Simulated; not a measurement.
Results of a calculation; reference values are marked as such.
All-electron atom: Sn II in [Kr] 4d10 5s2 5p1.

Level of theory: scalar-relativistic Kohn-Sham, LDA (Slater exchange, VWN5 correlation), spin-unpolarised, spherical densities, finite nucleus; Fermi nuclear charge, rms radius 4.6519 fm (a radial shooting solver on a logarithmic mesh with Libxc functionals).

Energy parts (hartree):
| part | energy |
|---|---|
| total | -6171.46633 |
| kinetic | 6441.43329 |
| electron-nucleus | -14914.39068 |
| Hartree | 2460.67706 |
| exchange-correlation | -159.18600 |

Orbitals (lengths in bohr, moments of r in powers of bohr):
[
 {"orbital": "1s", "occ.": "2", "eigenvalue (hartree)": "-1065.232", "<1/r>": "53.03"},
 {"orbital": "2s", "occ.": "2", "eigenvalue (hartree)": "-161.0996", "<1/r>": "12.10"},
 {"orbital": "2p", "occ.": "6", "eigenvalue (hartree)": "-144.7455", "<1/r>": "11.64"},
 {"orbital": "3s", "occ.": "2", "eigenvalue (hartree)": "-31.30778", "<1/r>": "4.294"},
 {"orbital": "3p", "occ.": "6", "eigenvalue (hartree)": "-25.96198", "<1/r>": "4.091"},
 {"orbital": "3d", "occ.": "10", "eigenvalue (hartree)": "-17.70462", "<1/r>": "3.863"},
 {"orbital": "4s", "occ.": "2", "eigenvalue (hartree)": "-5.20795", "<1/r>": "1.700"},
 {"orbital": "4p", "occ.": "6", "eigenvalue (hartree)": "-3.58778", "<1/r>": "1.542"},
 {"orbital": "4d", "occ.": "10", "eigenvalue (hartree)": "-1.24725", "<1/r>": "1.219"},
 {"orbital": "5s", "occ.": "2", "eigenvalue (hartree)": "-0.66731", "<1/r>": "0.5616"},
 {"orbital": "5p", "occ.": "1", "eigenvalue (hartree)": "-0.38658", "<1/r>": "0.4423"}
]

The highest occupied level is 5p at -10.519 eV. The density falls to 0.001 e/bohr^3 at r = 4.20 bohr. The electron density at the nucleus is 1.958e+05 e/bohr^3 (large components only). Summed over all electrons, <r^2> = 45.01 bohr^2, which gives a Langevin (diamagnetic) susceptibility term of -35.6 x 10^-6 cm^3/mol.

Run time: the run behind this took 0.13 s of wall time on one thread (processor not recorded).
